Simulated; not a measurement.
Reaction R1 → P1 + P2, each structure at its B3LYP-D3(BJ)/def2-TZVP stationary point, reached from a drawn start (curvature not checked).
R1, F3Fe (SMILES [F][Fe]([F])[F]) (charge 0, multiplicity 6):
```xyz
4

Fe     0.0000     0.0000    -0.0001
F      1.7601    -0.0098    -0.0096
F     -0.8715     1.5292    -0.0013
F     -0.8885    -1.5194     0.0111
```
P1, F2Fe (SMILES [F][Fe][F]) (charge 0, multiplicity 5):
```csv
atom,x (Å),y (Å),z (Å)
Fe,0.0000,0.0000,-0.0001
F,1.7586,-0.0036,0.0080
F,-1.7587,0.0036,-0.0079
```
P2: F atom, charge 0, multiplicity 2.

P less R. No zero-point or thermal terms; open shells are unrestricted; no spin–orbit coupling. The spin states of the d-block species are the ones drawn and need not be the lowest.

Correlated levels freeze the cores.

Programs: an electronic-structure code with Gaussian orbitals. No computed number here is a measurement.

PBE/def2-TZVPP gives 3.892 eV for the reaction energy.

How do the other levels lie against it? Give each less PBE: r2SCAN/def2-TZVPP, PBE0/def2-TZVPP, wB97M-V/def2-TZVPP, B2PLYP/def2-TZVPP, MP2/def2-QZVPP, CCSD(T)/def2-TZVPP.

r2SCAN/def2-TZVPP -0.006; PBE0/def2-TZVPP -0.545; wB97M-V/def2-TZVPP -0.590; B2PLYP/def2-TZVPP -0.487; MP2/def2-QZVPP -0.256; CCSD(T)/def2-TZVPP -0.419 eV. 0 of 6 lie above PBE; the widest gap is to wB97M-V/def2-TZVPP.
